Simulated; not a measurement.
Results of a calculation; reference values are marked as such.
Ionisation ladder of holmium, from Ho XXXVIII to Ho XLV. Each ion is in the ground configuration listed by NIST, and IE = E(next ion) - E(this ion). Level of theory: Dirac Kohn-Sham, BLYP, spin-unpolarised, spherical densities, point nucleus; open shells are shared between the two j in proportion to 2j + 1 (a radial shooting solver on a logarithmic mesh with Libxc functionals).

species     configuration  IE, Delta-SCF (eV)  -e(HOMO) (eV)   HOMO  IE, NIST (eV)       kind  error (eV)
Ho XXXVIII  [Ar] 3d10 4s2              1731.1         1706.3  4s1/2           1719     theory       +12.1
Ho XXXIX    [Ar] 3d10 4s1              1780.9         1755.9  4s1/2           1774  semi-emp.        +7.3
Ho XL           [Ar] 3d10              3035.5         2962.8  3d5/2           3018     theory       +17.5
Ho XLI           [Ar] 3d9              3148.4         3074.6  3d5/2           3125     theory       +23.4
Ho XLII          [Ar] 3d8              3262.7         3187.8  3d5/2           3238     theory       +24.7
Ho XLIII         [Ar] 3d7              3378.6         3302.5  3d5/2           3359     theory       +19.6
Ho XLIV          [Ar] 3d6              3495.9         3418.7  3d5/2           3476     theory       +19.9
Ho XLV           [Ar] 3d5              3614.6         3536.3  3d5/2           3592     theory       +22.6

Reference values: NIST Atomic Spectra Database (exp. = measured, semi-emp. = semi-empirical, theory = theoretical value adopted there). Errors are taken from the NIST values before rounding. The ionisation energy per charge of the ion left behind rises most, in proportion, at Ho XL ([Ar] 3d10), from 45.665 to 75.889 eV. Spin polarisation and multiplet splitting are left out, so open shells lie too high by an amount that depends on their filling. Sharing an open shell by 2j + 1 raises it above the true ground level by a part of the spin-orbit splitting, which enters the differences from NIST.

Beside tabulated values, note that spin-unpolarised runs miss the spin-polarisation part of the exchange energy of open shells.

Time and hardware: 9 timed runs behind this needed 0.08 to 3.6 s of wall time each (median 0.09 s), on one thread (processor not recorded).
